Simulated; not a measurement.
`B[NH][AlH][Cl]` + `N[SiH3]` → `[SiH3][NH][AlH][Cl]` + `BN` at 700 K and 1 bar (ligand exchange at the Al–N bond).

Calculated with an electronic-structure code (gas phase, PBE0-D4/def2-TZVP geometries, no zero-point term in ΔE). CCSD(T)/CBS adds triple-zeta CCSD(T) − MP2 to the extrapolated MP2 energy (def2 sets, frozen cores). This one scheme is used for every species. Each species was taken in one conformer, which may not be the lowest. Close contacts that the SMILES don't draw, and that count in the energies: H···Al 1.99 Å in `B[NH][AlH][Cl]`.

```json
{"species": "`B[NH][AlH][Cl]`", "CCSD(T)/CBS energy (Eh)": "-783.82691", "H − E (kJ/mol)": "186.3", "S (J/(mol·K))": "410.9"}
{"species": "`N[SiH3]`", "CCSD(T)/CBS energy (Eh)": "-346.80422", "H − E (kJ/mol)": "180.7", "S (J/(mol·K))": "336.3"}
{"species": "`[SiH3][NH][AlH][Cl]`", "CCSD(T)/CBS energy (Eh)": "-1048.70845", "H − E (kJ/mol)": "205.7", "S (J/(mol·K))": "463.6"}
{"species": "`BN`", "CCSD(T)/CBS energy (Eh)": "-81.93499", "H − E (kJ/mol)": "163.7", "S (J/(mol·K))": "282.2"}
```

H − E and S are ideal-gas, rigid-rotor, harmonic terms from PBE0-D4/def2-TZVP, for one conformer and one mirror image of each species. 1 Eh = 2625.50 kJ/mol, R = 8.31446 J/(mol·K).

Question: By hand: ΔE, ΔH, ΔS and ΔG.

Answer: ΔE = (-1048.70845) + (-81.93499) − (-783.82691) − (-346.80422) = -0.01231 Eh = -32.3 kJ/mol. Δ(H − E) = 205.7 + 163.7 − 186.3 − 180.7 = 2.4, so ΔH = -29.9 kJ/mol. ΔS = 463.6 + 282.2 − 410.9 − 336.3 = -1.4 J/(mol·K). ΔG = -29.9 − 700 × (-1.4)/1000 = -28.9 kJ/mol.

Question: By hand: the equilibrium constant, and the temperature at which ΔG would vanish if ΔH and ΔS stayed fixed.

Answer: log₁₀ K = −ΔG/(RT ln 10) = 2.2. ΔG = 0 at ΔH/ΔS = 21357 K, far beyond where these terms or the molecules hold.

The number of gas molecules stays the same, so ΔS is small and ΔH decides. A doubt of 5 kJ/mol in ΔE shifts log₁₀ K by 0.4 here. Other conformers and mirror images would add mixing entropy, several J/(mol·K) or more a flexible species. Modes under 60 cm⁻¹, often nearly free rotors, make the harmonic entropy too high. These are equilibria of isolated gas molecules and say nothing of rates. Largest T1 diagnostic: 0.012 (customary marks: 0.02 for closed shells, 0.045 for open ones).

Wall-clock times of runs on species here (6 to 9 atoms): PBE0-D4/def2-TZVP relaxation (4 runs), 3.3 to 67 s each; PBE0-D4/def2-TZVP vibrational analysis (4 runs), 9 s to 3.2 min each. They ran on 2 to 4 threads of various Arm Neoverse and Intel Xeon processors (where recorded). Some hosts were shared, and the program was a development build.
